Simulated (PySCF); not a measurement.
# Structure from 2D NMR

Compound of formula C6H10FNSi2. Correlations simulated from computed shifts and the bond graph:

HSQC (one-bond C–H):
```
   δH     δC
 9.04  155.2
 7.44  131.6
-0.05  -10.9
```

COSY cross peaks (H two or three bonds apart, from the bond graph; peaks can be absent where the dihedral angle is near 90°):
```
  δH     δH
9.04   7.44
6.15   4.07
6.15   4.07
4.07   4.07
4.07  -0.05
4.07  -0.05
```

HMBC (two and three bonds, from the bond graph):
```
  δH                   δC
9.04  155.2, 150.1, 131.6
7.44  155.2, 150.1, 131.6
6.15  150.1, 131.6, -10.9
4.07         150.1, -10.9
4.07         150.1, -10.9
```

Carbons without hydrogens: δ 150.1.

Rapidly exchanging positions averaged, no solvent model, non-relativistic, single conformer. Structure optimised with GFN2-xTB; PBE0/pcSseg-1 with gauge-including orbitals; PySCF 2.14.0 with density-fitted response routines.

Chemical shifts δ = σref − σ; ¹H and ¹³C vs TMS, all at this level.

Exchangeable hydrogens are left out of these lists.

Work out the connectivity.

## Answers

`C[SiH2][Si@H](F)c1ccncc1`.

Numbering as in the mapped SMILES `[CH3:1][SiH2:2][Si@H:3]([F:4])[c:5]1[cH:6][cH:7][n:8][cH:9][cH:10]1`. Each H is labelled by its parent atom. Ha(Si2) is pro-R; Hb(Si2) is pro-S.

δC 155.2 is C7/C9, an aromatic CH next to a ring nitrogen (δH 9.04). δC 150.1 is C5, a substituted aromatic carbon. δC 131.6 is C6/C10, an aromatic CH (δH 7.44). δC -10.9 is C1, a methyl carbon bonded to Si (δH -0.05). HMBC from δH 9.04 reaches the proton-free carbon C5. HMBC from δH 7.44 reaches the proton-free carbon C5. HMBC from δH 6.15 reaches the proton-free carbon C5. HMBC from δH 4.07 reaches the proton-free carbon C5. COSY links 9.04–7.44, 6.15–4.07, 6.15–4.07, 4.07–4.07, 4.07–-0.05, 4.07–-0.05.

This is the structure that produced the data.

Shifts are as computed. Against solution values, carbons near 30 ppm lie about +3 ppm off and those near 130 ppm about +5 ppm. Of 1211 compounds with measured shifts, 218 miss one by over three times the rms of a fit or turn the order of signals round; such compounds aren't used in these exercises.

Run time: the PBE0/pcSseg-1 NMR shielding run behind this (20 atoms in its input) needed 1.9 min of wall time on one thread of Arm Neoverse N1, with a peak memory of 1.1 GiB. The host was shared with other jobs, which can slow a run.
